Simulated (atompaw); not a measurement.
# PBE PAW (atompaw) dataset for At (Z = 85), scalar-relativistic all-electron reference.

```json
{
  "Element": "At",
  "Generator": "atompaw 4.2.0.5",
  "Type": "PAW",
  "Functional": "PBE",
  "Relativity": "scalar-relativistic",
  "Frozen core": "[Xe] 4f14 5d10",
  "Valence charge": "7",
  "Reference configuration": "6s2 6p5",
  "Partial waves": "6s (bound); 6s channel at 0.05 Ry; 6p (bound); 6p channel at 3.65 Ry",
  "Local potential": "troulliermartins scheme with l = 2 at 1 Ry, radius 1.95 bohr",
  "Core correction": "smooth core density matched at 2.05 bohr",
  "Augmentation charge": "besselshape compensation charge, radius 2.15 bohr; PAW radius 2.35 bohr; waves and projectors: bloechl"
}
```

All-electron outer shells of the reference configuration (PBE, scalar-relativistic, ld1.x):

```json
{"shell": "5p", "level (eV)": "-116.83", "outermost node (bohr)": "0.46", "outermost maximum (bohr)": "0.82"}
{"shell": "5d", "level (eV)": "-39.62", "outermost node (bohr)": "0.49", "outermost maximum (bohr)": "0.97"}
{"shell": "6s", "level (eV)": "-19.37", "outermost node (bohr)": "0.93", "outermost maximum (bohr)": "1.70"}
{"shell": "6p", "level (eV)": "-6.67", "outermost node (bohr)": "1.07", "outermost maximum (bohr)": "2.19"}
```

Does the generator finish with these settings?

No. atompaw 4.2.0.5 stopped with "atompaw: terminating projector 1000": the iteration for the Blöchl projector did not settle.

The atompaw run behind this lasted 12 s of wall time on one thread (processor not recorded).
